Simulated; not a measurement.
[W(SMe)(CO)5]- (C6H3O5SW⁻), relaxed as a singlet with RKS r2SCAN-D4/def2-SVP, starting from the GFN2-xTB geometry. Force threshold 0.03 eV/Å.

In the def2 sets W takes a core potential; there is no spin–orbit coupling.

Start:

```tsv
atom	x (Å)	y (Å)	z (Å)
W1	0.3179	0.1751	-0.7677
S2	-0.3846	-1.8169	0.8201
C3	-0.9653	-0.9298	2.2992
H4	-0.1522	-0.3494	2.7327
H5	-1.3020	-1.6750	3.0200
H6	-1.7953	-0.2728	2.0435
C7	0.8423	1.6600	-1.9524
O8	1.1464	2.5446	-2.6360
C9	-0.5870	-0.8625	-2.2091
O10	-1.1214	-1.4908	-3.0070
C11	1.1866	1.0871	0.7695
O12	1.6978	1.6198	1.6524
C13	1.9877	-0.8699	-1.0718
O14	2.9329	-1.5061	-1.2093
C15	-1.4025	1.0822	-0.3589
O16	-2.4011	1.6044	-0.1253
```

| step | energy (eV) | largest force component (eV/Å) | SCF passes |
| --- | --- | --- | --- |
| 1 | -29148.7107 | 1.403 | 25 |
| 2 | -29148.9724 | 0.301 | 29 |
| 3 | -29148.9756 | 0.349 | 23 |
| 4 | -29148.9969 | 0.121 | 23 |
| 5 | -29148.9978 | 0.077 | 24 |
| 6 | -29148.9985 | 0.030 | 24 |
| 7 | -29148.9987 | 0.023 | 23 |

Force components are those of the run's own axes.

End:

```xyz
16

W     0.3273    0.1710   -0.7754
S    -0.3814   -1.7668    0.8418
C    -0.9945   -0.9202    2.3382
H    -0.2151   -0.3002    2.8141
H    -1.3149   -1.6831    3.0684
H    -1.8605   -0.2702    2.1239
C     0.8674    1.6347   -2.0144
O     1.1815    2.5045   -2.7341
C    -0.5945   -0.8752   -2.2890
O    -1.1168   -1.4678   -3.1370
C     1.2193    1.0936    0.8288
O     1.7248    1.5980    1.7433
C     2.0568   -0.8878   -1.1246
O     3.0280   -1.4921   -1.3107
C    -1.4561    1.0841   -0.3203
O    -2.4715    1.5775   -0.0530
```

By distances, no bond broke or formed. The bond that changes most is W1–C15, from 1.99 to 2.05 Å (atoms count from 1).

No frequencies were taken in this run, so the end may be a saddle point.

It took 48 s on 4 threads of Arm Neoverse V2 on a shared host.
